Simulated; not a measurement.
The curium ion Cm76+, 20 electrons, occupied as [Ar] 3d2.

All-electron calculation, Dirac Kohn-Sham, LB94 model potential, spin-unpolarised, spherical densities, finite nucleus; open shells fill j = l - 1/2 first; Fermi nuclear charge, rms radius 5.8153 fm. Program: a radial shooting solver on a logarithmic mesh with Libxc functionals.

Energy parts (eV):
| part | energy |
|---|---|
| kinetic | 873063.06 |
| electron-nucleus | -1595905.24 |
| Hartree | 66345.83 |
(The LB94 potential has no energy functional, so no total or exchange-correlation energy is given.)

Orbitals (lengths in bohr, moments of r in powers of bohr; r(90%) holds 90 % of the orbital's charge):
\begin{tabular}{lrrrr}
orbital & occ. & eigenvalue (eV) & r(90%) & <1/r> \\ \hline
1s1/2 & 2 & -135285.2 & 0.0238 & 132.5 \\
2s1/2 & 2 & -30855.40 & 0.0832 & 34.08 \\
2p1/2 & 2 & -30116.91 & 0.0717 & 34.08 \\
2p3/2 & 4 & -25287.57 & 0.0856 & 24.15 \\
3s1/2 & 2 & -11955.87 & 0.194 & 13.01 \\
3p1/2 & 2 & -11661.95 & 0.185 & 12.96 \\
3p3/2 & 4 & -10398.83 & 0.207 & 10.24 \\
3d3/2 & 2 & -10000.60 & 0.181 & 10.12 \\
3d5/2 & 0 & -9734.907 & 0.187 & 9.596 \\
4s1/2 & 0 & -6255.861 & 0.356 & 6.619 \\
4p1/2 & 0 & -6130.250 & 0.349 & 6.578 \\
4p3/2 & 0 & -5638.706 & 0.379 & 5.539 \\
\end{tabular}

The highest occupied level is 3d3/2 at -10000.6 eV. Summed over all electrons, <r^2> = 0.2223 bohr^2, which gives a Langevin (diamagnetic) susceptibility term of -0.176 x 10^-6 cm^3/mol. The electron density at the nucleus is 8.614e+06 e/bohr^3. The density falls to 0.001 e/bohr^3 at r = 0.45 bohr. For comparison, the ionisation energy in NIST's Atomic Spectra Database is 10020 eV (theoretical). In exact Kohn-Sham theory the highest level is minus the ionisation energy, but local and semilocal functionals leave it too shallow, through self-interaction and a potential that decays too fast; potentials with the right tail come closer.

Beside tabulated values, note that spin-unpolarised runs miss the spin-polarisation part of the exchange energy of open shells.

The calculation behind this needed 0.1 s of wall time on one thread (processor not recorded).
